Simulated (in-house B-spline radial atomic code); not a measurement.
Whole-atom quantities along the 20-electron series, configuration 1s2 2s2 2p6 3s2 3p6 3d3/2(2). Breit and QED terms are first order and not part of the total energy; the density at the nucleus is averaged over the nuclear charge. Computed with a radial B-spline atomic code at the basis-set limit: Dirac-Hartree-Fock, jj configuration that fills j = l - 1/2 first, finite nuclei.

| ion | Z | E/Z² (Eh) | Σ<r²> (bohr²) | n(0)/Z³ (bohr⁻³) | Lamb diamagnetic shielding (ppm) | repulsion over attraction | Breit energy (eV) | self-energy (eV) | vacuum polarisation (eV) |
| --- | --- | --- | --- | --- | --- | --- | --- | --- | --- |
| No82+ | 102 | -2.7167 | 0.18888 | 11.554 | 12129.3 | 0.034043 | 1241.61 | 1449.16 | -406.64 |
| Lr83+ | 103 | ? | ? | ? | ? | ? | ? | ? | ? |
| Rf84+ | 104 | -2.7419 | 0.1791 | 12.842 | 12610.1 | 0.033083 | 1333.59 | 1589.23 | -462.02 |
| Db85+ | 105 | -2.755 | 0.17444 | 13.587 | 12861.5 | 0.032608 | 1381.9 | 1664.7 | -492.82 |
| Sg86+ | 106 | -2.7683 | 0.16991 | 14.385 | 13120.5 | 0.032137 | 1431.82 | 1744.18 | -525.82 |
| Bh87+ | 107 | -2.782 | 0.16553 | 15.24 | 13387.6 | 0.031669 | 1483.43 | 1828.01 | -561.2 |
| Hs88+ | 108 | ? | ? | ? | ? | ? | ? | ? | ? |
| Mt89+ | 109 | -2.8102 | 0.15714 | 17.06 | 13946.7 | 0.030746 | 1591.9 | 2006.63 | -639.41 |
| Ds90+ | 110 | -2.8249 | 0.15313 | 18.041 | 14239.8 | 0.03029 | 1648.94 | 2104.35 | -682.68 |

Problem. Fill in the row of Lr83+.

Solution. E/Z² (Eh): -2.7292; Σ<r²> (bohr²): 0.18391; n(0)/Z³ (bohr⁻³): 12.146; Lamb diamagnetic shielding (ppm): 12365.9; repulsion over attraction: 0.033562; Breit energy (eV): 1286.83; self-energy (eV): 1517.48; vacuum polarisation (eV): -433.26.

Problem. Fill in the row of Hs88+.

Solution. E/Z² (Eh): -2.796; Σ<r²> (bohr²): 0.16127; n(0)/Z³ (bohr⁻³): 16.187; Lamb diamagnetic shielding (ppm): 13663.6; repulsion over attraction: 0.031204; Breit energy (eV): 1536.83; self-energy (eV): 1915.36; vacuum polarisation (eV): -599.31.

Problem. With what power of Z does the column «Σ<r²> (bohr²)» change over this range?

Solution. A fit of the logarithm of its size against log Z from Z = 102 to 110 has slope -2.78. Unscreened non-relativistic hydrogenic orbitals would give -2.

Run times: 9 timed runs behind this took 0.18 to 0.29 s of wall time each (median 0.29 s), on one thread (processor not recorded).
